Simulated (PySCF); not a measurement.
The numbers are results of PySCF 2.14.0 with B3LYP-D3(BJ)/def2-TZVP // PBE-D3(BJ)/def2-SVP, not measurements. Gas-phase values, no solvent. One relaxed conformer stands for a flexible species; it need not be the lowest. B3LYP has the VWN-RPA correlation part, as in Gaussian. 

Reference species: [Cd(NH2)(N(CH3)2)] (neutral, multiplicity 1).

```json
{
  "mean_distance_from_the_central_atom_to_its_bonded_neighbours": "2.017 Å",
  "charge on the central atom (Mulliken)": "0.68 e",
  "coordination_number": "2"
}
```

Changed species: [Cd(NH2)(SH)] (Y = SH; the reference has Y = N(CH3)2).

Task: Predict the effect on the mean distance from the central atom to its bonded neighbours, charge on the central atom (Mulliken) and coordination number.

Result: the mean distance from the central atom to its bonded neighbours rises by 0.175 Å, to 2.192 Å; the charge on the central atom (Mulliken) hardly moves; the coordination number is nearly the same.
